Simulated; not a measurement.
Q: Fl, configuration [Rn] 5f14 6d8.5 7s0.5 7p5 (fractional occupations, a model configuration). All-electron calculation, scalar-relativistic Kohn-Sham, SCAN, spin-polarised, spherical densities, finite nucleus; open shells are filled with parallel spins first (spin-orbit coupling, left out, can overturn this in heavy ions); meta-GGA in the generalised Kohn-Sham scheme; Fermi nuclear charge, rms radius 6.1 fm (estimated from 0.836 A^(1/3) + 0.57 fm). Program: a radial shooting solver on a logarithmic mesh with Libxc functionals. Some entries of the table are withheld. Estimate them.

| orbital | occ. | eigenvalue (eV) | r(max) (bohr) |
|---|---|---|---|
| 1s up | 1 | -202028.6 | 0.005005 |
| 1s down | 1 | -202028.6 | 0.005005 |
| 2s up | 1 | -41561.03 | 0.03305 |
| 2s down | 1 | -41560.95 | 0.03305 |
| 2p up | 3 | -30800.23 | 0.03106 |
| 2p down | 3 | -30800.14 | 0.03106 |
| 3s up | 1 | -11217.33 | 0.09608 |
| 3s down | 1 | -11217.29 | 0.09608 |
| 3p up | 3 | -8349.009 | 0.1053 |
| 3p down | 3 | -8348.959 | 0.1053 |
| 3d up | 5 | -6669.147 | 0.08761 |
| 3d down | 5 | -6669.070 | 0.08761 |
| 4s up | 1 | -3252.256 | 0.2134 |
| 4s down | 1 | -3252.141 | 0.2134 |
| 4p up | 3 | -2324.198 | 0.2403 |
| 4p down | 3 | -2324.116 | 0.2403 |
| 4d up | 5 | -1682.905 | 0.2433 |
| 4d down | 5 | -1682.799 | 0.2433 |
| 4f up | 7 | -1097.916 | 0.2051 |
| 4f down | 7 | -1097.800 | 0.2051 |
| 5s up | 1 | -868.2713 | 0.4246 |
| 5s down | 1 | -868.0446 | 0.4246 |
| 5p up | 3 | -559.4521 | 0.4890 |
| 5p down | 3 | -559.3186 | 0.4891 |
| 5d up | 5 | -323.6031 | 0.5362 |
| 5d down | 5 | -323.4567 | 0.5363 |
| 6s up | 1 | -171.8853 | 0.8372 |
| 6s down | 1 | -170.9060 | 0.8367 |
| 5f up | 7 | -109.1850 | (1) |
| 5f down | 7 | -108.8742 | (2) |
| 6p up | 3 | -87.7778 | 1.016 |
| 6p down | 3 | -86.4612 | 1.014 |
| 6d up | 5 | -25.9173 | (3) |
| 6d down | 3.5 | -24.6383 | (4) |
| 7s up | 0.5 | -21.6414 | 1.829 |
| 7p up | 3 | -6.4655 | 2.575 |
| 7p down | 2 | -5.3012 | 2.570 |

A: 
(1) 5f up r(max) (bohr): 0.5868
(2) 5f down r(max) (bohr): 0.5867
(3) 6d up r(max) (bohr): 1.272
(4) 6d down r(max) (bohr): 1.274

Timing: the calculation behind this took 0.45 s of wall time on one thread (processor not recorded).
